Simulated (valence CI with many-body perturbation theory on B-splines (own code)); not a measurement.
The numbers below are computed, except where a source is named.
Fl⁴²⁺: input, log and results

Level of theory: relativistic CI+MBPT: four valence electrons over a frozen Dirac-Fock core [Xe] 4f14, radial functions for each j: 6 s, 6 p, 5 d, 5 f, 1 g, with the one-electron correlation potential Σ1 (screened to all orders), the two-electron term Σ2, the three-electron term Σ3, Breit, model QED; selected single and double excitations, second order for the rest, scaled by the run's own slope (own B-spline code, finite nucleus).

Command, and the settings that its task file holds:

```sh
python run_cv.py task.json out
```

```
atom Fl  Z=114  mass_number=290  rms_radius_fm=6.1036
core [Xe] 4f14
valence 5d4
avg = 1
basis = S
breit = 1
cap = 10000
capref = 1200
cscale = 1
de = 0.0
dress = 0
ecut = 117.56
eps = 2e-08
extrap = 1
h = 0.27
hh = 1
l2 = 3
lcore = 6
maxit = 60
n2 = 5
natural = 1
nlev = 20
nno = [3, 3, 3, 3, 1]
nroot = 26
nsp = [3, 3, 2, 2, 0]
pt2 = 1
qed = 1
rpa = 1
s1 = 1
s2 = 1
s3 = 1
screen = 1
tol = 2e-05
whole = 1
```

It took 47 s on 1 thread of Intel(R) Xeon(R) Platinum 8124M CPU @ 3.00GHz (Skylake/Cascade Lake) (shared host).

Log. The first blocks belong to the next ion, which gives the ionisation energy. Fields: 2J, parity (1 odd), roots, reference size, generating configurations, candidates as configurations/state functions, variational space P, stored matrix elements, Davidson steps; e2 is the range of second-order energies in hartree. The first line gives the box (bohr), its intervals, the orbitals and the steps of their self-consistent field. Window is the range of levels sought, series limit the energy at which the first omitted orbital would enter, core excitation an estimate of the first excitation out of the core, left out the lowest levels not solved, and shifts from estimates the range by which levels moved from their first estimate, all in cm⁻¹.

```
rmax 4.4 intervals 58 orbitals 40 references ['5d4', '5d3 5f', '5d3 6s', '5d3 6p', '5d2 5f2'] scf 4 t 1.4
2J=3 par=0 roots 2 ref 38 generators 3 cand 792/1911 P 431/999 nnz 0 it 0
2J=3 par=0 roots 2 ref 38 generators 6 cand 1032/2559 P 656/1585 nnz 0 it 4
   second order: generators 13 cand 1737/4118 e2 -0.00001 -0.00000
reference levels 845, estimated 34, window 1067823 1/cm; series limit 4056494, core excitation 1385208
2J=0 par=0 roots 4 ref 28 generators 8 cand 2750/6341 P 1064/1957 nnz 0 it 4
2J=0 par=0 roots 4 ref 28 generators 12 cand 3672/8675 P 1335/2661 nnz 1e+06 it 4
   second order: generators 23 cand 5042/11118 e2 -0.00002 -0.00000
2J=2 par=0 roots 4 ref 51 generators 6 cand 2797/17599 P 732/3559 nnz 3e+06 it 5
2J=2 par=0 roots 4 ref 51 generators 11 cand 3581/21546 P 1108/5323 nnz 5.5e+06 it 5
   second order: generators 19 cand 4953/30399 e2 -0.00002 -0.00001
2J=8 par=0 roots 6 ref 91 generators 6 cand 2921/30334 P 509/3614 nnz 3.1e+06 it 4
2J=8 par=0 roots 6 ref 91 generators 13 cand 3865/39880 P 1159/7685 nnz 1.2e+07 it 5
   second order: generators 21 cand 5001/56403 e2 -0.00003 -0.00001
2J=4 par=0 roots 7 ref 88 generators 6 cand 2957/27020 P 548/3618 nnz 3e+06 it 5
2J=4 par=0 roots 7 ref 88 generators 13 cand 3865/33815 P 1248/8235 nnz 1.2e+07 it 6
   second order: generators 26 cand 5579/48503 e2 -0.00003 -0.00001
2J=6 par=0 roots 6 ref 85 generators 5 cand 2966/30974 P 471/3609 nnz 3.1e+06 it 4
2J=6 par=0 roots 6 ref 85 generators 11 cand 3898/39647 P 1098/8087 nnz 1.3e+07 it 5
   second order: generators 21 cand 5032/54558 e2 -0.00003 -0.00001
2J=10 par=0 roots 2 ref 67 generators 2 cand 690/3262 P 557/3591 nnz 3.4e+06 it 4
2J=10 par=0 roots 2 ref 67 generators 6 cand 3000/26115 P 842/5141 nnz 6.2e+06 it 5
   second order: generators 13 cand 4067/40156 e2 -0.00002 -0.00002
2J=12 par=0 roots 2 ref 55 generators 2 cand 448/1711 P 697/3073 nnz 2.5e+06 it 3
2J=12 par=0 roots 2 ref 55 generators 7 cand 3344/27264 P 860/3855 nnz 3.4e+06 it 5
   second order: generators 11 cand 3829/32013 e2 -0.00002 -0.00002
left out: unestimated 2078408, estimated 1455238, shifts from estimates -75 to 12
operators 6.6
```

The Davidson iterations converged. The settings are bad on purpose, so the numbers may not be properties of the ion.

No measured spectrum was set against this ion. As an estimate, large intervals hold to a few tenths of a per cent, small ones and those within an open d or f shell to about a per cent. The list stops below the first excitations out of the core. Only levels of the ground parity were solved; by the run's estimate the other parity begins above the list, which can be wrong where configurations are misplaced. The start configuration was taken from a lighter ion of the sequence.

```
Valence energy                            : -248.0665 hartree
Ionisation energy                         : 1617.7 eV
Reference configurations for the orbitals : 5d4, 5d3 5f, 5d3 6s, 5d3 6p, 5d2 5f2
Radial orbitals                           : 40
Box radius                                : 4.383 bohr
Largest variational space                 : 8235
Lowest levels                             : (5d3/2^4) J=0 0, (5d3/2^3 5d5/2) J=1 335230, (5d3/2^3 5d5/2) J=4 371050, (5d3/2^3 5d5/2) J=2 379060, (5d3/2^3 5d5/2) J=3 386900, (5d3/2^2 5d5/2^2) J=2 [a] 693360, (5d3/2^2 5d5/2^2) J=0 [a] 695340, (5d3/2^2 5d5/2^2) J=4 [a] 705940, (5d3/2^2 5d5/2^2) J=3 [a] 708770, (5d3/2^2 5d5/2^2) J=5 721350, (5d3/2^2 5d5/2^2) J=6 732220, (5d3/2^2 5d5/2^2) J=1 733210, (5d3/2^2 5d5/2^2) J=3 [b] 740220, (5d3/2^2 5d5/2^2) J=4 [b] 745850 cm⁻¹
```

Levels are named by their leading jj configuration (3d3/2^4 stands for four electrons in 3d with j = 3/2), which in mixed levels can hold well under half, so a name can repeat and another be missing. Letters in brackets count levels of one name in rising energy.
